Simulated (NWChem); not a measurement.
C4H4O2; SMILES O1C(OC1)C#C

```xyz
10

C      0.3037     2.5336     0.0000
C     -0.0717     1.3835     0.0000
C     -0.5772     0.0089     0.0000
O     -0.0514    -0.8150     1.0246
C      0.4708    -1.6330     0.0000
O     -0.0514    -0.8150    -1.0246
H      0.6482     3.5521     0.0000
H     -1.6864     0.0236     0.0000
H      0.0456    -2.6558     0.0000
H      1.5774    -1.6817     0.0000
```
Atoms are numbered in this order, from 1.

Level: PBE0/def2-SVP (NWChem), optimised geometry, unscaled harmonic frequencies. 

Task: List the harmonic frequencies with IR intensities, and the thermochemistry.

Result: 
```
frequency (cm⁻¹)  IR intensity (km/mol)
----------------  ---------------------
112                                 5.0
184                                 3.5
256                                 2.7
523                                 2.0
554                                 7.8
711                                37.1
745                                29.6
910                                18.2
984                                19.2
1008                              101.8
1054                                1.3
1099                                2.4
1138                              383.9
1162                               14.0
1175                                4.1
1258                                7.2
1397                               92.1
1412                               22.1
1555                                3.9
2250                               27.0
3012                              143.0
3025                               23.5
3070                               62.8
3486                               63.3
```

```
Quantity                                                                           Result
-----------------------------------------------------------------------  ----------------
zero-point energy                                                           45.8 kcal/mol
thermal correction to the enthalpy at 298.15 K (with zero-point energy)     49.9 kcal/mol
heat capacity Cv                                                         18.4 cal/(mol K)
entropy at 298.15 K and 1 atm (symmetry number 1)                        74.7 cal/(mol K)
dipole moment                                                                      0.18 D
```

Rigid rotor and harmonic oscillator.
